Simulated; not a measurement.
Two members of one family (Series CuX(PH3)), computed with an electronic-structure code in the gas phase. Binding counts from free atoms in the multiplicity of their measured ground term, without zero-point energy. Names give formal oxidation states. A dash marks a value that wasn't run or was left out as unsound. The structures are stationary points that may keep the symmetry of their start. Remarks come from the PBE and PBE0 runs and from stability tests at other levels; not every state was tested. HOMO above LUMO (over both spins in singlets and doublets, within one spin in higher multiplets; at PBE or PBE0), or a gap under 0.15 eV within one spin, warns that the state may not be the lowest or that an electron is smeared out.

First: Cu(PH3)(SeMe) (singlet, charge 0, r2SCAN-D4/def2-SVP geometry).

```xyz
10

Cu   -0.286   -0.817    0.033
P     1.423   -2.021   -0.510
H     2.091   -1.819   -1.752
H     1.251   -3.428   -0.627
H     2.590   -2.051    0.305
Se   -2.111    0.362    0.601
C    -1.334    2.180    0.498
H    -0.506    2.300    1.208
H    -2.132    2.888    0.763
H    -0.986    2.407   -0.519
```

| level | HOMO (eV) | LUMO (eV) | gap (eV) | vertical IE (eV) | binding per atom (eV) |
| --- | --- | --- | --- | --- | --- |
| PBE-D4/def2-SVP | -3.93 | -1.30 | 2.63 | – | 3.14 |
| PBE-D4/def2-TZVP | -4.29 | -1.76 | 2.53 | 7.18 | 3.10 |
| r2SCAN-D4/def2-TZVP | -4.46 | -1.57 | 2.89 | 7.17 | 3.09 |
| B3LYP-D4/6-31G | -4.82 | -0.89 | 3.93 | – | 2.97 |
| PBE0-D4/def2-TZVP | -5.20 | -0.94 | 4.26 | 7.14 | 3.04 |

Metal–donor distances: 1 × P 2.16 Å, 1 × Se 2.24 Å.

Second: Cu(PH3)Ph (singlet, charge 0, r2SCAN-D4/def2-SVP geometry).

```xyz
16

Cu   -0.349   -1.016    1.414
P    -0.781   -2.279    3.145
H    -1.988   -3.031    3.190
H    -0.879   -1.711    4.445
H     0.104   -3.341    3.482
C     0.024    0.073   -0.092
C    -0.991    0.779   -0.774
C    -0.724    1.584   -1.888
C     0.585    1.711   -2.363
C     1.617    1.026   -1.713
C     1.335    0.225   -0.600
H    -2.032    0.706   -0.433
H    -1.541    2.116   -2.388
H     0.801    2.338   -3.233
H     2.647    1.117   -2.075
H     2.172   -0.297   -0.118
```

Task: What does the change do? Estimate second minus first.

Result: 
| level | Δ HOMO (eV) | Δ LUMO (eV) | Δ gap (eV) | Δ vertical IE (eV) | Δ binding per atom (eV) |
| --- | --- | --- | --- | --- | --- |
| PBE-D4/def2-SVP | -0.86 | 0.02 | 0.88 | – | 1.38 |
| PBE-D4/def2-TZVP | -0.77 | 0.09 | 0.86 | 0.52 | 1.34 |
| r2SCAN-D4/def2-TZVP | -0.68 | 0.08 | 0.76 | – | 1.25 |
| B3LYP-D4/6-31G | -0.52 | 0.18 | 0.70 | – | 1.28 |
| PBE0-D4/def2-TZVP | -0.93 | 0.11 | 1.04 | 0.62 | 1.30 |

Metal–donor distances: 1 × P 2.19 Å, 1 × C 1.90 Å. Remarks: restricted SCF unstable in HF, gap within one spin near zero at PBE or PBE0 (+1 doublet).

Wall-clock times with 10 to 16 atoms in the input: B3LYP-D4/6-31G single point (2 runs), 1.8 to 2 s each; PBE-D4/def2-SVP single point (3 runs), 1.1 to 9.5 s each; PBE-D4/def2-TZVP single point (5 runs), 2.1 to 27 s each; r2SCAN-D4/def2-TZVP single point (4 runs), 3.5 to 38 s each; PBE0-D4/def2-TZVP single point (5 runs), 5.5 s to 3.9 min each; r2SCAN-D4/def2-SVP relaxation (2 runs), 12 to 14 s each. They ran on 4 threads of Intel Xeon Platinum 8259CL or Intel Xeon at 2.8 GHz. Launch command of the longest: `dft run in.yaml --threads 4 --pin off --events-out ev --progress --plain --max-ram 4787MiB`. The times give a sense of scale, and aren't a controlled comparison. The hosts were shared, and the program was a development build.
